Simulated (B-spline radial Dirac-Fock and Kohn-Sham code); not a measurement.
## Elastic scattering of 64.2 keV positrons by atomic darmstadtium

These are calculated numbers from a B-spline atomic structure program; the model is relativistic (Dirac) partial waves in the static field of the Dirac-Fock atom, without polarisation or absorption potentials.

Input file task.json (cfg lists n, l and occupation; rrms is the nuclear radius in fm):

```json
{"items": [{
  "Z": 110,
  "q": 0,
  "cfg": [[1, 0, 2], [2, 0, 2], [2, 1, 6], [3, 0, 2], [3, 1, 6], [3, 2, 10], [4, 0, 2], [4, 1, 6], [4, 2, 10], [4, 3, 14], [5, 0, 2], [5, 1, 6], [5, 2, 10], [5, 3, 14], [6, 0, 2], [6, 1, 6], [6, 2, 9], [7, 0, 1]],
  "A": 282,
  "rrms": 6.0522,
  "do": "elastic",
  "energies": [[64200.0, 1]],
  "theta": [0, 10, 20, 30, 40, 50, 60, 70, 80, 90, 100, 110, 120, 130, 140, 150, 160, 170, 180]
}]}
```

Launch: `python xray2_run.py task.json out`

```csv
θ (°),dσ/dΩ (a₀²/sr),Sherman function
0,616,0.000
10,0.642,0.001
20,0.0641,0.002
30,0.0160,0.003
40,0.00577,0.005
50,0.00263,0.007
60,0.00140,0.008
70,0.000828,0.009
80,0.000533,0.010
90,0.000368,0.010
100,0.000268,0.010
110,0.000206,0.010
120,0.000165,0.009
130,0.000138,0.008
140,0.000119,0.007
150,0.000107,0.005
160,9.86e-05,0.003
170,9.41e-05,0.002
180,9.27e-05,0.000
```

The total elastic cross section is 1.39 a₀², the first transport cross section 0.0105 a₀² and the second, weighted with (3/2) sin²θ, 0.0250 a₀². The mean deflection is ⟨1 − cos θ⟩ = 0.00756, and 0.084 % of the collisions scatter beyond 90°.
